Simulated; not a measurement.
Species: Zn+. Configuration: [Ne] 3s2 3p5.5 3d10 4s1 4p0.5 (fractional occupations, a model configuration).

Calculated with a radial shooting solver on a logarithmic mesh with Libxc functionals: scalar-relativistic Kohn-Sham, LDA (Slater exchange, VWN5 correlation), spin-polarised, spherical densities, finite nucleus; open shells are filled with parallel spins first; Fermi nuclear charge, rms radius 3.9283 fm.

Energy parts (hartree):
part                       energy
total                 -1791.37667
kinetic                1819.16841
electron-nucleus      -4304.95074
Hartree                 762.69874
exchange-correlation    -68.29308

Orbitals (lengths in bohr, moments of r in powers of bohr):
| orbital | occ. | eigenvalue (hartree) | <r> | <1/r> |
|---|---|---|---|---|
| 1s up | 1 | -350.0139 | 0.05038 | 30.18 |
| 1s down | 1 | -349.9989 | 0.05038 | 30.18 |
| 2s up | 1 | -43.05308 | 0.2266 | 6.575 |
| 2s down | 1 | -43.04158 | 0.2266 | 6.575 |
| 2p up | 3 | -37.45045 | 0.1984 | 6.460 |
| 2p down | 3 | -37.43562 | 0.1984 | 6.459 |
| 3s up | 1 | -5.28039 | 0.6804 | 2.094 |
| 3s down | 1 | -5.25026 | 0.6806 | 2.093 |
| 3p up | 3 | -3.61038 | 0.7105 | 1.943 |
| 3p down | 2.5 | -3.58034 | 0.7106 | 1.943 |
| 3d up | 5 | -0.91210 | 0.8652 | 1.554 |
| 3d down | 5 | -0.88145 | 0.8590 | 1.560 |
| 4s up | 1 | -0.60426 | 2.291 | 0.5675 |
| 4s down | 0 | -0.54827 | 2.313 | 0.5657 |
| 4p up | 0.5 | -0.35260 | 2.891 | 0.4432 |
| 4p down | 0 | -0.30275 | 3.027 | 0.4265 |
| 5s up | 0 | -0.14903 | 5.968 | 0.2202 |
| 5s down | 0 | -0.13865 | 6.261 | 0.2090 |
| 4d up | 0 | -0.10501 | 5.551 | 0.2305 |
| 5p up | 0 | -0.09426 | 7.824 | 0.1690 |
| 4d down | 0 | -0.08985 | 6.343 | 0.1972 |
| 5p down | 0 | -0.08781 | 8.267 | 0.1617 |
| 4f up | 0 | -0.03417 | 15.05 | 0.07788 |
| 4f down | 0 | -0.03363 | 15.56 | 0.07468 |

The highest occupied level is 4p up at -9.595 eV. The configuration is held as typed, so some empty levels lie below it. Summed over all electrons, <r^2> = 25.38 bohr^2, which gives a Langevin (diamagnetic) susceptibility term of -20.1 x 10^-6 cm^3/mol.

Time and hardware: the calculation behind this took 0.25 s (wall time) on one thread (processor not recorded).
